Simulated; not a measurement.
Results of a calculation; reference values are marked as such.
All-electron atom: Th+ in [Rn] 6d1 7s2 (the NIST ground configuration). Level of theory: Dirac Kohn-Sham, PBE, spin-unpolarised, spherical densities, finite nucleus; open shells are shared between the two j in proportion to 2j + 1; Fermi nuclear charge, rms radius 5.7848 fm (a radial shooting solver on a logarithmic mesh with Libxc functionals).

Normalised radial functions P(r) = r R(r) (large component), r in bohr:

```
   r/bohr * 6s1/2, o 7s1/2 (the largest magnitude, 0.951, reaches the edge; | marks zero, & curves that meet)
 0.002324                             |o *
 0.003176                             |o *
 0.004373                             |o  *
 0.005974                             |o  *
 0.008228                             |o *
  0.01124                             |o*
  0.01548                             &
  0.02115                           *o|
  0.02912                        *  o |
  0.03978                        *  o |
  0.05479                          * o|
  0.07485                             |o *
   0.1031                             |  o   *
   0.1408                             | o  *
   0.1939                        *  o |
   0.2649                  *      o   |
   0.3648                            *o
   0.4984                             |    o        *
   0.6864                             |   o      *
   0.9377                  *     o    |
    1.291  *                 o        |
    1.764     *                      o|
     2.43                  *          |           o
    3.319                          *  |                 o
    4.571                             *            o
    6.245                             *     o
      8.6                             *o
    11.75                             &
```

6s1/2: eigenvalue -52.983 eV, 5 radial nodes at r = 0.0160, 0.0656, 0.169, 0.373, 0.816 bohr, <r> = 1.53 bohr, 90 % of the charge inside 2.17 bohr. 7s1/2: eigenvalue -10.075 eV, 6 radial nodes at r = 0.0160, 0.0656, 0.168, 0.370, 0.792, 1.81 bohr, <r> = 3.72 bohr, 90 % of the charge inside 5.31 bohr.

The calculation behind this needed 0.26 s (wall time) on one thread (processor not recorded).
